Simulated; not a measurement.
Ideal-gas functions of `F[Si](F)(F)[SiH2]Cl` at 500 K and 1 bar, from a frequency run at PBE0-D4/def2-TZVP.

Molar mass 150.64 g/mol, point group Cs (symmetry number 1), electronic degeneracy 1, moments of inertia 161.827, 497.324, 530.076 u Å². Harmonic wavenumbers (cm⁻¹, unscaled): 30, 77, 141, 182, 296, 300, 323, 491, 492, 564, 685, 792, 875, 933, 969, 973, 2243, 2256.

Use S(trans) = R[1.5 ln M + 2.5 ln T − 1.1517]; rotational temperatures θ = 24.2544 K / I; S(rot) = R[ln(√π/σ · √(T³/θAθBθC)) + 1.5]; for each mode x = 1.438777 ν̃/T, S = R[x/(eˣ − 1) − ln(1 − e⁻ˣ)] and H = RT x/(eˣ − 1); 1 cm⁻¹ = 0.0119627 kJ/mol; R = 8.31446 J/(mol·K).

**Question.** By hand: the entropy, in J/(mol·K).

**Answer.** Translation 182.1. Rotation: θ = 0.1499, 0.0488, 0.0458 K, giving 128.0. Vibration, mode by mode: 28.68, 20.86, 15.87, 13.79, 9.90, 9.79, 9.22, 6.10, 6.09, 5.14, 3.90, 3.06, 2.54, 2.22, 2.05, 2.03, 0.10, 0.09, in all 141.4. Electronic 0.0. Sum 451.5 J/(mol·K).

**Question.** By hand: H − E and G − E in kJ/mol, counted from the electronic energy.

**Answer.** Zero-point energy ½ × 12622 × 0.0119627 = 75.5; thermal vibration 33.2; translation, rotation and pV give 4 RT = 16.6. H − E = 125.3 kJ/mol, and G − E = 125.3 − 500 × 451.5/1000 = -100.4 kJ/mol.

Vibration gives 31 % of the entropy, 65.4 J/(mol·K) of it from the modes under 150 cm⁻¹: soft modes count most, and the harmonic formula is weakest for them. The sum counts one conformer and one mirror image; others add a mixing term.

Wall-clock times of runs on this molecule (8 atoms): PBE0-D4/def2-TZVP relaxation, 27 s; PBE0-D4/def2-TZVP vibrational analysis, 2.1 min. They ran on 4 threads (processor not recorded). The program was a development build.
